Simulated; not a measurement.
Program: an electronic-structure code. Geometries: PBE0-D4/def2-TZVP. ΔE: electronic, gas phase. CCSD(T)/CBS adds triple-zeta CCSD(T) − MP2 to the extrapolated MP2 energy (def2 sets, frozen cores). For Ge outer-core shells are correlated without core-valence functions, which leaves a few kJ/mol of doubt a bond. Scalar relativity is left out up to krypton. One conformer a species, not always the lowest.

`C[O][Ge]([CH3])([CH3])[O][SiH3]` → `[CH3][Ge][O][SiH3]` + dimethyl ether  (germylene formation by 1,1-elimination)

`C[O][Ge]([CH3])([CH3])[O][SiH3]`:

```xyz
19

C    -1.927   -0.142   -1.394
O    -0.791   -0.866   -0.989
Ge    0.592   -0.018   -0.260
C     1.125    1.519   -1.309
C     1.905   -1.394    0.071
O     0.024    0.656    1.291
Si   -0.872    0.049    2.512
H    -2.383    0.412   -0.564
H    -2.666   -0.853   -1.772
H    -1.700    0.569   -2.199
H     0.306    2.236   -1.361
H     1.401    1.217   -2.320
H     1.981    2.006   -0.839
H     1.453   -2.189    0.664
H     2.256   -1.814   -0.872
H     2.755   -0.983    0.616
H    -2.325    0.084    2.186
H    -0.636    0.875    3.724
H    -0.500   -1.363    2.814
```

`[CH3][Ge][O][SiH3]`:

Z-matrix (Å, degrees):
```
C
Ge 1 1.983
H 1 1.095 2 108.9
H 1 1.092 2 112.7 3 -121.5
H 1 1.095 2 109.1 3 116.7
O 2 1.799 1 94.6 3 -59.5
Si 6 1.639 2 134.2 1 179.9
H 7 1.486 6 109.5 2 119.6
H 7 1.486 6 109.5 2 -120.9
H 7 1.491 6 111.1 2 -0.7
```

`COC`:

```xyz
9

C     0.275   -1.095   -0.271
O     0.786    0.203   -0.173
C    -0.183    1.119    0.251
H    -0.098   -1.457    0.699
H     1.084   -1.746   -0.603
H    -0.549   -1.152   -0.998
H    -0.576    0.861    1.245
H     0.289    2.101    0.301
H    -1.028    1.166   -0.451
```

```
                          species  CCSD/def2-TZVPP energy (Eh)
`C[O][Ge]([CH3])([CH3])[O][SiH3]`                  -2636.29970
             `[CH3][Ge][O][SiH3]`                  -2481.44704
                            `COC`                   -154.75928
```

Question: Work out ΔE.

Answer: ΔE = (-2481.44704) + (-154.75928) − (-2636.29970) = 0.09338 Eh = +2.54 eV. CCSD(T)/CBS gives +2.47 eV.

Largest T1 diagnostic among the species: 0.013.

In def2-TZVPP, CCSD(T) changes the Hartree–Fock value by +0.33 eV (the triples alone add +0.03 eV) and MP2 changes it by +0.50 eV. Leaving LDA and LC-ωPBE aside and taking each functional with its dispersion term where it has one, the values, not all of them listed here, spread over 0.62 eV, from BLYP-D4 to PBE-QIDH. LDA lies +0.42 eV from PBE without D4.

Wall-clock times of runs on species here (9 to 19 atoms): BLYP-D4/def2-TZVPP single point (3 runs), 0.85 to 24 s each on 2 to 4 threads, plus one NVIDIA H100 GPU for one of the runs; PBE0-D4/def2-TZVPP single point (3 runs), 1.1 to 23 s each on 2 to 4 threads, plus one NVIDIA H100 GPU for one of the runs; CCSD(T)/def2-TZVPP single point (3 runs), 5.5 to 64 s each on 2 to 4 threads, plus one NVIDIA H100 GPU for 2 of the runs; PBE0-D4/def2-TZVP vibrational analysis (2 runs), 36 s to 7.9 min each on 2 to 4 threads. The processor was Arm Neoverse V1 (where recorded). Some hosts and some GPUs were shared, and the program was a development build.
